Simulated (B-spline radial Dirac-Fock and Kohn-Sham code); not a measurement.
**Total conversion coefficients of Fr against transition energy**

Model: a Dirac-Hartree-Slater potential of the neutral atom with a Latter tail (no hole, which puts coefficients of high multipoles low close above an edge), finite nucleus with surface currents. Program: a radial finite-basis atomic code. Subshells within 1 keV of threshold and pair formation are left out.

```
energy (keV)        E1        E3        E4       M1        M4        M5
          20      7.83  2.89e+06  2.08e+08      328  1.85e+09  1.25e+11
        28.6      3.07    343000  1.62e+07      113  1.15e+08  5.38e+09
        34.3      1.90    117000  4.60e+06     66.2  2.90e+07  1.13e+09
        38.1      1.43     63100  2.24e+06     48.5  1.31e+07  4.66e+08
        41.5      1.14     38200  1.26e+06     37.7  6.95e+06  2.27e+08
          50     0.694     12900    360000     21.8  1.76e+06  4.85e+07
        51.7     0.635     10600    288000     19.7  1.38e+06  3.68e+07
        62.5     0.382      3530     81800     11.3    350000  7.87e+06
        64.9     0.345      2840     63900     10.1    268000  5.81e+06
        84.1     0.173       644     11700     4.75     43500    743000
         100     0.109       242      3840     2.87     13300    194000
         101     0.106       229      3600     2.79     12500    180000
         140     0.210      37.9       456     5.55      1550     15700
         158     0.156      19.9       215     3.94       754      6600
         200    0.0885      5.93      51.9     2.02       201      1320
         276    0.0415      1.29      8.28    0.825      39.0       177
         308    0.0324     0.804      4.61    0.610      23.1      93.5
         500    0.0115     0.133     0.473    0.164      2.79      7.47
         578   0.00857    0.0852     0.267    0.112      1.56      3.80
         699   0.00594    0.0500     0.136   0.0675     0.759      1.65
        1000   0.00308    0.0207    0.0455   0.0264     0.216     0.394
        1050   0.00283    0.0185    0.0398   0.0232     0.183     0.329
        1310   0.00193    0.0114    0.0224   0.0131    0.0906     0.150
        1450   0.00162   0.00917    0.0174   0.0100    0.0665     0.107
        1820   0.00111   0.00574    0.0102  0.00554    0.0342    0.0517
        1980  0.000965   0.00485   0.00847  0.00444    0.0270    0.0400
        2000  0.000949   0.00475   0.00829  0.00433    0.0262    0.0388
```

Question: How fast do they fall between 1820 and 2000 keV?

Answer: As powers of the energy: E1 E^-1.65, E3 E^-2.02, E4 E^-2.25, M1 E^-2.62, M4 E^-2.81, M5 E^-3.03. Within one type (E or M) the higher multipoles fall faster.

Values without a named source are computed, but for edge energies of neutral atoms, which are taken from tables.
